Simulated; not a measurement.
Results of a calculation; reference values are marked as such.
Species: Pa XLVII. Configuration: [Kr] 4d9.

Code: a radial shooting solver on a logarithmic mesh with Libxc functionals. Model: scalar-relativistic Kohn-Sham, SCAN, spin-polarised, spherical densities, finite nucleus; open shells are filled with parallel spins first (spin-orbit coupling, left out, can overturn this in heavy ions); meta-GGA in the generalised Kohn-Sham scheme; Fermi nuclear charge, rms radius 5.6995 fm.

Energy parts (Ry):
| part | energy |
|---|---|
| total | -51612.8350 |
| kinetic | 60816.7289 |
| electron-nucleus | -123087.9652 |
| Hartree | 11410.2902 |
| exchange-correlation | -751.8890 |

Orbitals (lengths in bohr, moments of r in powers of bohr; <r^-3> diverges for s and p1/2; r(max) is where P^2 peaks):
orbital  occ.  eigenvalue (Ry)    r(max)      <r>  <r^-3>
1s up       1        -8462.984  0.008288  0.01388       -
1s down     1        -8462.977  0.008288  0.01388       -
2s up       1        -1706.163   0.04909  0.05824       -
2s down     1        -1706.096   0.04909  0.05824       -
2p up       3        -1449.196   0.04184  0.05412   45370
2p down     3        -1449.124   0.04184  0.05412   45370
3s up       1        -545.3920    0.1384   0.1491       -
3s down     1        -545.3399    0.1384   0.1491       -
3p up       3        -473.1516    0.1407   0.1527   11190
3p down     3        -473.0917    0.1407   0.1527   11190
3d up       5        -410.1550    0.1151   0.1387    1251
3d down     5        -410.0667    0.1151   0.1387    1251
4s up       1        -238.1974    0.2986   0.3060       -
4s down     1        -237.9006    0.2986   0.3060       -
4p up       3        -212.3259    0.3142   0.3216    3524
4p down     3        -212.0393    0.3142   0.3217    3521
4d up       5        -187.3122    0.3104   0.3219   385.5
4d down     4        -187.0274    0.3104   0.3220   385.4

The highest occupied level is 4d down at -2544.6 eV. The electron density at the nucleus is 6.291e+06 e/bohr^3 (large components only). For comparison, the ionisation energy in NIST's Atomic Spectra Database is 2550 eV (theoretical). In exact Kohn-Sham theory the highest level is minus the ionisation energy, but local and semilocal functionals leave it too shallow, through self-interaction and a potential that decays too fast; potentials with the right tail come closer. Summed over all electrons, <r^2> = 2.447 bohr^2, which gives a Langevin (diamagnetic) susceptibility term of -1.94 x 10^-6 cm^3/mol. The spin density at the nucleus is 10.46 e/bohr^3 (1s -5.40, 2s -5.82, 3s 7.57, 4s 14.11). The density falls to 0.001 e/bohr^3 at r = 0.91 bohr.

The calculation behind this took 0.15 s on one thread (processor not recorded).
